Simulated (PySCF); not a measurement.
A series of related molecules.

All values: PBE0/pcSseg-1 (PySCF) at GFN2-xTB geometries, gas phase, one conformer each.

Task: Rank by HOMO energy, highest first.
A. `C#C[C@@H]1CC(F)=C[C@@H]1C`
B. `C#C[C@@H]1[C@H](C)C[C@@H]1F`
C. `C#C[C@@H]1C(F)=C[C@@H]1CC`

Result: A (-7.09 eV), C (-7.39 eV), B (-7.65 eV).

Task: Rank by HOMO–LUMO gap, highest first.
A. `C#C[C@@H]1[C@H](C)C[C@@H]1F`
B. `C#C[C@@H]1C(CF)=C[C@@H]1C`
C. `C#C[C@@H]1CC(F)=C[C@@H]1C`
D. `C#C[Si@@H]1C(F)=C[C@@H]1C`

Result: A (8.38 eV), C (7.63 eV), B (7.29 eV), D (6.67 eV).

Task: Rank by dipole moment, lowest first.
A. `[CH:1]#[C:2][C@@H:3]1[CH2:4][C:5]([F:6])=[CH:7][C@@H:8]1[CH3:9]` with C2–C3–C4–C5 -144°, C3–C4–C5–F6 -169°, C5–C7–C8–C9 107°, C2–C3–C8–C7 144°
B. `C#C[Si@@H]1C(F)=C[C@@H]1C`
C. `[CH:1]#[C:2][C@@H:3]1[C:4]([F:5])=[CH:6][C@@H:7]1[CH2:8][CH3:9]` with C6–C7–C8–C9 75°

Result: A (1.20 D), C (1.74 D), B (2.03 D).

All values together:

```json
{"SMILES": "C#C[C@@H]1C(F)=C[C@H]1C", "change": "parent", "formula": "C7H7F", "μ (D)": "1.81", "HOMO (eV)": "-7.40", "LUMO (eV)": "0.32", "lowest IAO charge (e)": "-0.424 (C)", "highest IAO charge (e)": "+0.292 (C)", "lowest Hirshfeld charge (e)": "-0.119 (C)", "highest Hirshfeld charge (e)": "+0.091 (H)"}
{"SMILES": "C#C[Si@@H]1C(F)=C[C@@H]1C", "change": "C replaced by Si", "formula": "C6H7FSi", "μ (D)": "2.03", "HOMO (eV)": "-7.40", "LUMO (eV)": "-0.72", "lowest IAO charge (e)": "-0.416 (C)", "highest IAO charge (e)": "+0.876 (Si)", "lowest Hirshfeld charge (e)": "-0.152 (C)", "highest Hirshfeld charge (e)": "+0.384 (Si)"}
{"SMILES": "C#C[C@@H]1C(F)=C[C@@H]1CC", "change": "H on C replaced by CH3", "formula": "C8H9F", "μ (D)": "1.74", "HOMO (eV)": "-7.39", "LUMO (eV)": "0.31", "lowest IAO charge (e)": "-0.416 (C)", "highest IAO charge (e)": "+0.293 (C)", "lowest Hirshfeld charge (e)": "-0.117 (C)", "highest Hirshfeld charge (e)": "+0.092 (H)"}
{"SMILES": "C#C[C@@H]1CC(F)=C[C@@H]1C", "change": "CH2 inserted into a C-C bond", "formula": "C8H9F", "μ (D)": "1.20", "HOMO (eV)": "-7.09", "LUMO (eV)": "0.54", "lowest IAO charge (e)": "-0.419 (C)", "highest IAO charge (e)": "+0.284 (C)", "lowest Hirshfeld charge (e)": "-0.124 (C)", "highest Hirshfeld charge (e)": "+0.090 (H)"}
{"SMILES": "C#C[C@@H]1[C@H](C)C[C@@H]1F", "change": "H2 added to a C-C multiple bond", "formula": "C7H9F", "μ (D)": "2.13", "HOMO (eV)": "-7.65", "LUMO (eV)": "0.73", "lowest IAO charge (e)": "-0.421 (C)", "highest IAO charge (e)": "+0.200 (H)", "lowest Hirshfeld charge (e)": "-0.121 (C)", "highest Hirshfeld charge (e)": "+0.091 (H)"}
{"SMILES": "C#C[C@@H]1C(CF)=C[C@@H]1C", "change": "CH2 inserted into a C-F bond", "formula": "C8H9F", "μ (D)": "2.05", "HOMO (eV)": "-7.54", "LUMO (eV)": "-0.24", "lowest IAO charge (e)": "-0.422 (C)", "highest IAO charge (e)": "+0.200 (H)", "lowest Hirshfeld charge (e)": "-0.132 (F)", "highest Hirshfeld charge (e)": "+0.090 (H)"}
```

Conformers: `[CH:1]#[C:2][C@@H:3]1[C:4]([F:5])=[CH:6][C@@H:7]1[CH2:8][CH3:9]` with C6–C7–C8–C9 75°; `[CH:1]#[C:2][C@@H:3]1[CH2:4][C:5]([F:6])=[CH:7][C@@H:8]1[CH3:9]` with C2–C3–C4–C5 -144°, C3–C4–C5–F6 -169°, C5–C7–C8–C9 107°, C2–C3–C8–C7 144°; `[CH:1]#[C:2][C@@H:3]1[C@H:4]([CH3:5])[CH2:6][C@@H:7]1[F:8]` with C2–C3–C4–C5 18°, C3–C4–C6–C7 -14°, C4–C6–C7–F8 133°, C2–C3–C7–C6 103°; `[CH:1]#[C:2][C@@H:3]1[C:4]([CH2:5][F:6])=[CH:7][C@@H:8]1[CH3:9]` with C3–C4–C5–F6 64°.

Task: Give the shifts from the parent, `C#C[C@@H]1C(F)=C[C@H]1C`.

Result: 
```csv
SMILES,change in μ (D),change in HOMO (eV),change in LUMO (eV)
C#C[Si@@H]1C(F)=C[C@@H]1C,+0.22,0.00,-1.04
C#C[C@@H]1C(F)=C[C@@H]1CC,-0.07,+0.01,-0.01
C#C[C@@H]1CC(F)=C[C@@H]1C,-0.61,+0.31,+0.22
C#C[C@@H]1[C@H](C)C[C@@H]1F,+0.32,-0.25,+0.41
C#C[C@@H]1C(CF)=C[C@@H]1C,+0.24,-0.14,-0.56
```

Time and hardware: 6 timed runs behind this (PBE0/pcSseg-1 NMR shielding; inputs of 15 to 18 atoms) needed 47 to 71 s of wall time each (median 63 s), on one thread of Arm Neoverse N1. The hosts were shared with other jobs, which can slow a run.
